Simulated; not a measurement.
Calculated with an electronic-structure code (gas phase, PBE0-D4/def2-TZVP geometries, no zero-point term in ΔE). CCSD(T)/CBS is the MP2 limit (def2-TZVPP, def2-QZVPP) plus CCSD(T) − MP2 in def2-TZVPP, frozen cores. This one scheme is used for every species. DFT in def2-TZVPP. Each species was taken in one conformer, which may not be the lowest.

Consider the substitution at a C–N bond: `BNCOC` + NH₃ → `COCN` + `BN`.

```csv
level,ΔE (eV)
PBE0,-0.03
SCS-MP2/def2-QZVPP,0.02
```

Q: What does CCSD(T)/CBS give? (Best estimate.)

A: Computed: +0.02 eV. The listed levels differ from it by -0.05, 0.00 eV.

Largest T1 diagnostic among the species: 0.012.

CCSD(T)/CBS has its own doubt, a few kJ/mol and more with outer-core shells, so smaller differences from it don't rank the levels.

Wall time of a run on species here: MP2/def2-QZVPP single point, 31 s. It ran on 4 threads of Arm Neoverse V1. Shared host; development build.
